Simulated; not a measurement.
The nobelium ion No5+, configuration [Hg] 5f12 6p5 (not the ground configuration). All-electron calculation, non-relativistic Kohn-Sham, PBE, spin-polarised, spherical densities, point nucleus; open shells are filled with parallel spins first (spin-orbit coupling, left out, can overturn this in heavy ions); relativity is left out, which matters for an element this heavy. Program: a radial shooting solver on a logarithmic mesh with Libxc functionals.

Normalised radial functions P(r) = r R(r), r in bohr:

r,5d down,5f up,6p down
0.000882,0.0000,0.0000,0.0009
0.001176,0.0000,0.0000,0.0015
0.001582,0.0001,0.0000,0.0027
0.002109,0.0002,0.0000,0.0046
0.002836,0.0004,0.0000,0.0080
0.003783,0.0009,0.0000,0.0135
0.005086,0.0020,0.0000,0.0228
0.006783,0.0046,0.0001,0.0372
0.009047,0.0101,0.0002,0.0586
0.01216,0.0220,0.0005,0.0894
0.01622,0.0456,0.0014,0.1267
0.02181,0.0917,0.0040,0.1651
0.02909,0.1702,0.0106,0.1850
0.03911,0.2941,0.0275,0.1584
0.05217,0.4440,0.0646,0.0603
0.07013,0.5635,0.1416,-0.1045
0.09354,0.5214,0.2707,-0.2408
0.1248,0.2001,0.4456,-0.2106
0.1677,-0.3690,0.6027,0.0533
0.2237,-0.7843,0.5940,0.3275
0.3008,-0.5636,0.2806,0.2484
0.4012,0.3113,-0.2928,-0.2095
0.5394,1.1993,-0.8880,-0.5192
0.7194,1.3622,-1.1519,-0.1872
0.9672,0.8884,-1.0159,0.5320
1.29,0.3684,-0.6751,0.9560
1.721,0.0938,-0.3409,0.8463
2.313,0.0123,-0.1194,0.4426
3.085,0.0008,-0.0279,0.1386
4.148,0.0000,-0.0033,0.0210

5d down: eigenvalue -215.81 eV, 2 radial nodes at r = 0.140, 0.367 bohr, <r> = 0.716 bohr, 90 % of the charge inside 1.04 bohr. 5f up: eigenvalue -80.403 eV, 1 radial node at r = 0.350 bohr, <r> = 0.908 bohr, 90 % of the charge inside 1.40 bohr. 6p down: eigenvalue -78.011 eV, 4 radial nodes at r = 0.0586, 0.160, 0.356, 0.780 bohr, <r> = 1.53 bohr, 90 % of the charge inside 2.17 bohr.

Timing: the run behind this needed 0.26 s on one thread (processor not recorded).
